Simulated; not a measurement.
Program: an electronic-structure code. Geometries: PBE0-D4/def2-TZVP. ΔE: electronic, gas phase. CBS: MP2 limit from def2 TZ/QZ plus the TZ coupled-cluster correction, frozen cores. This one scheme is used for every species. DFT in def2-TZVPP. HSE06 is defined as in plane-wave codes. Scalar relativity is left out up to krypton. One conformer a species, not always the lowest.

Reaction (ligand exchange at a Zn–N bond): `[CH3][Zn][N]([SiH3])[SiH3]` + `F[Si](F)(F)S` → `[CH3][Zn][S][Si](F)(F)F` + `[SiH3]N[SiH3]`

Q: Is it downhill or uphill in electronic energy at CCSD(T)/CBS, and by how much? (An estimate is asked.)

A: the program gave: Downhill: ΔE = -74.7 kJ/mol.

Q: What do these levels give: revPBE-D4, BLYP-D4, B97M-V, HSE06-D4, HSE06, HF/def2-SVP? (Estimate.)

A: The calculation gave: revPBE-D4 -73.1, BLYP-D4 -71.0, B97M-V -77.3, HSE06-D4 -80.6, HSE06 -82.2, HF/def2-SVP -91.4 kJ/mol.

Largest T1 diagnostic among the species: 0.014.

From BLYP to BHLYP (50 % exact exchange), in def2-TZVPP and without D4, ΔE moves by −9.5 kJ/mol. Leaving LDA and LC-ωPBE aside and taking each functional with its dispersion term where it has one, the values, not all of them listed here, spread over 10.9 kJ/mol, from BHLYP-D4 to BLYP-D4. LDA lies +4.5 kJ/mol from PBE without D4. At CCSD(T), def2-SVP lies +8.1 kJ/mol from the extrapolated value and def2-TZVPP +6.5 kJ/mol.

Wall-clock times of runs on species here (6 to 14 atoms): revPBE-D4/def2-TZVPP single point (4 runs), 1.9 to 3.1 s each on 2 threads, plus one NVIDIA H100 GPU for 2 of the runs; PBE0-D4/def2-TZVP vibrational analysis (4 runs), 72 s to 2.8 min each on 2 threads, plus one NVIDIA H100 GPU for 2 of the runs. The processor was AMD EPYC 7R13 (where recorded). Some hosts and some GPUs were shared, and the program was a development build.
